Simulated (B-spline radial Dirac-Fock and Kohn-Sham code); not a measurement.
**Auger decay of the 4d3/2 hole in Lr³⁺**

System: lawrencium as Lr³⁺ in the configuration [Rn] 5f14.

Input file task.json (cfg lists n, l and occupation; rrms is the nuclear radius in fm):

```json
{"items": [{
  "Z": 103,
  "q": 3,
  "cfg": [[1, 0, 2], [2, 0, 2], [2, 1, 6], [3, 0, 2], [3, 1, 6], [3, 2, 10], [4, 0, 2], [4, 1, 6], [4, 2, 10], [4, 3, 14], [5, 0, 2], [5, 1, 6], [5, 2, 10], [5, 3, 14], [6, 0, 2], [6, 1, 6]],
  "A": 266,
  "rrms": 5.9465,
  "do": ["binding", "quiet", "decay"],
  "holes": ["K", "L1", "L2", "L3", "M1", "M2", "M3", "M4", "M5", "N1", "N2", "N3", "N4", "N5", "N6", "N7"]
}]}
```

Run with: `python xray_run.py task.json out`

Method: a relativistic independent-particle model: LDA orbitals of the hole state, radiative multipoles to third order, Auger rates from the Coulomb interaction with a continuum orbital, Dirac-Fock energies. Computed with a radial finite-basis atomic code. Kinetic energies are configuration averages from the vacuum level; the two-hole energies are estimated from single-hole states.

```tsv
transition	kinetic energy (eV)	width (meV)	share (%)
N4-N6O2	25.99	811	12.5
N4-N6O3	144.6	895	13.7
N4-N6O4	279.4	903	13.9
N4-N6O5	296.9	932	14.3
N4-N7O4	300.4	942	14.5
N4-N6P1	390.6	178	2.7
N4-N6P2	421.7	142	2.2
N4-O1O4	441.6	83.7	1.3
N4-N6P3	443.1	123	1.9
N4-N6O6	450.8	104	1.6
N4-N6O7	453.3	101	1.5
N4-O3O4	648.8	127	1.9
N4-O4O4	782.5	86.5	1.3
N4-O4O5	799.6	166	2.6
N4-O4O6	953.3	98.5	1.5
N4-O4O7	954.3	135	2.1
```

Coster-Kronig rates are the weakest part of this model and often come out 1.5 to 2.5 times too large. The listed channels hold 89 % of the non-radiative rate. Summed by principal shells, of 6.51 eV in all: NNO 77.0 %, NOO 14.5 %, NNP 7.5 %, NOP 1.0 %.
